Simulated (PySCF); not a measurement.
## Substituent effects on heavy-element NMR

GIAO PBE0/pcSseg-1 with x2c-TZVPall-2c (s decontracted) on the heavy atoms, X2C, PBE0-D3(BJ)/def2-SVP geometries, gas phase, PySCF. M is the heaviest atom of each compound, L the lightest kind of atom bonded to it; the spin change is spin–orbit less spin-free X2C; one conformer each, equivalent atoms averaged; a dash stands where the basis or a missing run makes a value unusable.

Known, with spin–orbit coupling:
```json
{"compound": "NbSe(OMe)3", "M": "Nb", "σ(M), ppm": "-25", "δ(M), ppm (reference)": "-114 (NbCl6-)", "L": "O", "σ(L), ppm": "61.3", "spin change at L, ppm": "-1.8", "size of Vzz(M), au": "1.04"}
```

Question: Fill in the table for: NbSe(SMe)3; NbSe(NH2)3; NbSeBr3; NbSe(OSiH3)3.

Answer: 
| compound | M | σ(M), ppm | δ(M), ppm (reference) | L | σ(L), ppm | spin change at L, ppm | size of Vzz(M), au |
| --- | --- | --- | --- | --- | --- | --- | --- |
| NbSe(SMe)3 | Nb | -1989 | 1850 (NbCl6-) | S | 114.5 | +31.7 | 0.41 |
| NbSe(NH2)3 | Nb | -749 | 610 (NbCl6-) | N | 86.4 | -9.2 | 0.90 |
| NbSeBr3 | Nb | -1723 | 1584 (NbCl6-) | – | – | – | 0.53 |
| NbSe(OSiH3)3 | Nb | -144 | 5 (NbCl6-) | O | 54.0 | -2.0 | 0.59 |

Cost: 10 timed runs behind this (inputs of 5 to 17 atoms) needed 98 s to 23 min of wall time each (median 6.1 min), on one thread of various Arm Neoverse processors. The hosts were shared with other jobs.
